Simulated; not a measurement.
The numbers below are computed, except where a source is named.
Isoelectronic series with 77 electrons, all held in the configuration [Xe] 4f14 5d7 6s2, which need not be the ground one along the series. Code: a radial shooting solver on a logarithmic mesh with Libxc functionals. Model: Dirac Kohn-Sham, LDA (Slater exchange, Perdew-Wang correlation), spin-unpolarised, spherical densities, point nucleus; open shells fill j = l - 1/2 first. Total energies (hartree) and mean radii <r> (bohr):

| ion | E (hartree) | 6s1/2 | 5d5/2 | 5d3/2 | 5p3/2 |
|---|---|---|---|---|---|
| Ir | -17847.9834 | 2.890 | 1.763 | 1.682 | 1.165 |
| Pb5+ | -20909.9146 | 1.880 | 1.209 | 1.176 | 0.9830 |
| Fr10+ | -24286.7544 | 1.476 | 0.9766 | 0.9524 | 0.8485 |
| U15+ | -27999.5473 | 1.232 | 0.8321 | 0.8113 | 0.7477 |
| Bk20+ | -32076.2144 | 1.062 | 0.7296 | 0.7106 | 0.6692 |
| No25+ | -36553.7822 | 0.9330 | 0.6518 | 0.6339 | 0.6060 |
| Bh30+ | -41482.6798 | 0.8308 | 0.5902 | 0.5728 | 0.5539 |
| Cn35+ | -46934.5746 | 0.7466 | 0.5398 | 0.5228 | 0.5101 |
| Ts40+ | -53017.7596 | 0.6749 | 0.4978 | 0.4810 | 0.4727 |

Cost: 9 timed runs behind this needed 0.17 to 0.18 s of wall time each (median 0.18 s), on one thread (processor not recorded).
